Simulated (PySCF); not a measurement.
Two species compared at the same levels of theory.

First species: 1-aminopiperidine, C5H12N2.
Cartesian coordinates in Å at the GFN2-xTB level; atoms count from 1:
```xyz
19
C5H12N2 angstrom
N      2.169   -1.222    0.138
N      0.934   -0.577    0.385
C     -0.124   -1.283   -0.316
C     -1.479   -0.724    0.101
C     -1.548    0.766   -0.219
C     -0.382    1.474    0.460
C      0.936    0.836    0.037
H      2.843   -0.898    0.826
H      2.533   -1.000   -0.796
H     -0.005   -1.195   -1.413
H     -0.039   -2.337   -0.048
H     -2.272   -1.266   -0.417
H     -1.602   -0.872    1.174
H     -1.486    0.912   -1.301
H     -2.497    1.185    0.123
H     -0.371    2.536    0.203
H     -0.481    1.380    1.543
H      1.769    1.314    0.564
H      1.090    0.980   -1.052
```

Second species: C₅H₃ClOS.
SMILES: `O=C(Cl)C1=CC=CS1`

Levels: CAM-B3LYP/def2-SVPD for HOMO energy, LUMO energy, HOMO–LUMO gap and static isotropic polarisability; TDDFT CAM-B3LYP/def2-SVPD for lowest singlet excitation; TDA CAM-B3LYP/def2-SVPD for lowest triplet excitation (Tamm–Dancoff). Geometries: GFN2-xTB. Each structure is a single optimised conformer of the isolated species, non-relativistic unless stated; the electronic structure was computed with PySCF and density fitting.

Dipoles, sizes and rotational constants follow the conformer. The torsions of the flexible species, by atom-mapped SMILES:
- `[O:1]=[C:2]([Cl:3])[c:4]1[cH:5][cH:6][cH:7][s:8]1`: O1–C2–C4–C5 180°

The conformers of `NN1CCCCC1` aren't listed.

Values for the first species:

```
HOMO energy                              : -7.75 eV
LUMO energy                              : 1.45 eV
HOMO–LUMO gap                            : 9.20 eV
Lowest singlet excitation                : 6.22 eV
Lowest triplet excitation (Tamm–Dancoff) : 5.95 eV
Static isotropic polarisability          : 75.9 au
```

Estimate the same properties for the second species, and the change in each.

```json
{"property": "HOMO energy", "first": "-7.75 eV", "second": "-9.02 eV", "second less first": "-1.27 eV"}
{"property": "LUMO energy", "first": "1.45 eV", "second": "-1.43 eV", "second less first": "-2.88 eV"}
{"property": "HOMO–LUMO gap", "first": "9.20 eV", "second": "7.59 eV", "second less first": "-1.61 eV"}
{"property": "lowest singlet excitation", "first": "6.22 eV", "second": "4.68 eV", "second less first": "-1.54 eV"}
{"property": "lowest triplet excitation (Tamm–Dancoff)", "first": "5.95 eV", "second": "3.17 eV", "second less first": "-2.78 eV"}
{"property": "static isotropic polarisability", "first": "75.9 au", "second": "93.1 au", "second less first": "+17.2 au"}
```

On the first: No computed singlet falls in the visible range (750 to 380 nm, 1.65 to 3.26 eV); S1 lies 2.96 eV above its blue end. In wavenumbers S1 is 50200 cm⁻¹ (1 eV = 8065.54 cm⁻¹).

On the second: The vertical singlet–triplet gap S1 − T1 is 1.51 eV (TDDFT singlet less Tamm–Dancoff triplet; S1: HOMO−2→LUMO, weight 0.87; T1: HOMO→LUMO, weight 0.87). The principal polarisabilities are 55.9, 100.9 and 122.6 au; their mean is the isotropic value.

Time and hardware: of two timed runs behind this (TDDFT CAM-B3LYP/def2-SVPD; inputs of 11 to 19 atoms), the shorter needed 33 s of wall time and the longer 2.2 min, on one thread (processor not recorded).
